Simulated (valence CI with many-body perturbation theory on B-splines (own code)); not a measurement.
## Which ion has this spectrum?

A relativistic CI+MBPT calculation for an atom or ion with 65 electrons gives these levels (cm⁻¹):

| J | Parity | E | g |
| --- | --- | --- | --- |
| 3/2 | odd | 0 | 1.34 |
| 3/2 | even | 1315339 | 0.79 |
| 5/2 | even | 1687177 | 1.20 |
| 3/2 | odd | 1866564 | 1.46 |
| 5/2 | odd | 1900917 | 1.20 |
| 1/2 | odd | 1948967 | 0.66 |
| 5/2 | even | 2739544 | 1.47 |
| 1/2 | even | 2842716 | 2.03 |
| 3/2 | even | 2849691 | 1.19 |

The energies are calculated, and their last digits are not significant.

Problem. Which is it?
A. Hs43+
B. Ds45+
C. Mt44+
D. Bh42+

Solution. B. Ds45+, ground level (5s^2 5p1/2^2 5p3/2) J=3/2.

The run behind this took 2.3 min on one thread of Arm Neoverse V1. The host was shared, so the time is rough.
